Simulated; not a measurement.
Redistribution: C3H7F + CHBr2I → C3H7I + CHBr2F

Species: C3H7F `CC(C)F`, singlet; CHBr2I (dibromoiodomethane) `BrC(Br)I`, singlet; C3H7I `CC(C)I`, singlet; CHBr2F (dibromofluoromethane) `FC(Br)Br`, singlet. The partners trade F for I; both sit on C, so the bond types are kept.

Shapes, held fixed at every level: PBE0-D4/def2-TZVP. Programs: an electronic-structure code. The zero-point and thermal change to 298 K, harmonic and unscaled (PBE0-D4/def2-TZVP), is +0.7 kJ/mol.

| level | kind | ΔH(298 K) (kJ/mol) | less CCSD(T)/def2-TZVPP |
| --- | --- | --- | --- |
| HF/def2-SVP | Hartree–Fock | -9.8 | +0.4 |
| r2SCAN0-D4/def2-TZVPP | global hybrid | -14.5 | -4.3 |
| wB97M-V/def2-TZVPP | range-separated hybrid | -10.3 | -0.1 |
| MP2/def2-SVP | perturbation theory | -11.2 | -1.0 |
| CCSD(T)/def2-SVP | coupled cluster or CI | -12.5 | -2.3 |
| CCSD/def2-TZVPP | coupled cluster or CI | -9.1 | +1.1 |
| CCSD(T)/def2-TZVPP | coupled cluster or CI | -10.2 | 0.0 |

The highest level, CCSD(T)/def2-TZVPP, gives ΔH(298 K) = -10.2 kJ/mol; the levels span -14.5 to -9.1. The column of differences is taken from that level and isn't an error. No measured value is set beside it here. For atoms past krypton def2 sets carry core potentials with scalar relativity. Relativity is left out for Br unless named. Correlated rows may include outer-core shells of Br, I, which these sets cover unevenly.

Cost: 20 timed runs behind this (inputs of 5 to 11 atoms) took 3.5 s to 2.6 min of wall time each (median 9 s), on 2 to 4 threads of Arm Neoverse V1 or Arm Neoverse V2 (where recorded). Of these: r2SCAN0-D4/def2-TZVPP single point (4 runs), 3.7 to 4.5 s each; PBE0-D4/def2-TZVP vibrational analysis (4 runs), 51 s to 2 min each. Each time covers all that its run computed. Some hosts were shared, and the program was a development build.
